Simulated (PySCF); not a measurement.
**Structure revision by computed shifts**

A compound C$_{9}$H$_{12}$ gives the data below (simulated from a calculation) and was assigned the structure `C=C/C(C#CC)=C\CC`.

13C{1H} NMR (computed): δ 146.3 (C), 138.3 (C), 133.4 (CH), 131.9 (CH), 129.8 (CH), 129.2 (CH), 32.0 (CH2), 22.1 (CH3), 18.0 (CH3).

1H NMR (300 MHz, computed): δ 7.16 (m, 1H), 7.12 (m, 1H), 7.11 (m, 1H), 7.10 (m, 1H), 2.53 (q, 2H), 2.33 (s, 3H), 1.09 (t, 3H).

PySCF calculation with GIAO PBE/pcSseg-1 shieldings and PBE0-D3(BJ)/def2-SVP structure; fast rotation and ring inversion assumed for equivalent nuclei, a single conformation, no solvent, no relativistic terms.

Scale: TMS for 1H (31.20 ppm) and 13C (180.03 ppm) (reference shieldings calculated alike).

Task: Compare with the shifts computed for the proposed structure, pairing carbons in order of shift.

Result: Numbering as in the mapped SMILES `[CH2:1]=[CH:2]/[C:3]([C:4]#[C:5][CH3:6])=[CH:7]\[CH2:8][CH3:9]`. Each H is labelled by its parent atom.

```json
{"atom": "C7", "computed for proposal": "148.3", "given list": "146.3", "difference": "+2.0"}
{"atom": "C2", "computed for proposal": "135.9", "given list": "138.3", "difference": "-2.4"}
{"atom": "C3", "computed for proposal": "127.9", "given list": "133.4", "difference": "-5.5"}
{"atom": "C1", "computed for proposal": "122.5", "given list": "131.9", "difference": "-9.4"}
{"atom": "C5", "computed for proposal": "92.5", "given list": "129.8", "difference": "-37.3"}
{"atom": "C4", "computed for proposal": "83.8", "given list": "129.2", "difference": "-45.4"}
{"atom": "C8", "computed for proposal": "26.8", "given list": "32.0", "difference": "-5.2"}
{"atom": "C9", "computed for proposal": "16.3", "given list": "22.1", "difference": "-5.8"}
{"atom": "C6", "computed for proposal": "5.7", "given list": "18.0", "difference": "-12.3"}
```

The rms difference is 20.5 ppm and the largest -45.4 ppm at C4 (alkyne carbon). The carbon types in order of shift don't match either: CH, CH, C, CH2, C, C, CH2, CH3, CH3 for the proposal against C, C, CH, CH, CH, CH, CH2, CH3, CH3 in the data. The proposal doesn't fit.

Task: Which isomer fits?

Result: o-ethyltoluene (SMILES CCc1ccccc1C).

Carbon types of the structure: 2 × C, 4 × CH, 1 × CH2, 2 × CH3, which accounts for all hydrogens. δC 146.3, 138.3: substituted aromatic carbon. δC 133.4, 131.9, 129.8, 129.2: aromatic CH; the aromatic region. δC 32.0: sp3 CH2 on an aromatic ring; a saturated carbon with 2 carbon neighbours and no heteroatom attached. δC 18.0: methyl carbon; saturated and bonded to C and H only.

The data come from this structure; uniqueness wasn't tested.

Shifts are as computed. Against solution values, carbons near 30 ppm lie about +2 ppm off and those near 130 ppm about +2 ppm. Of 1211 compounds with measured shifts, 218 miss one by over three times the rms of a fit or turn the order of signals round; such compounds aren't used in these exercises. Multiplicities follow the n + 1 count of equivalent neighbours, as no J values were calculated; m marks all less simple cases, F and P coupling included.

Run times: of two timed runs behind this (PBE/pcSseg-1 NMR shielding; inputs of 21 atoms), the shorter needed 54 s of wall time and the longer 81 s, on one thread (processor not recorded).
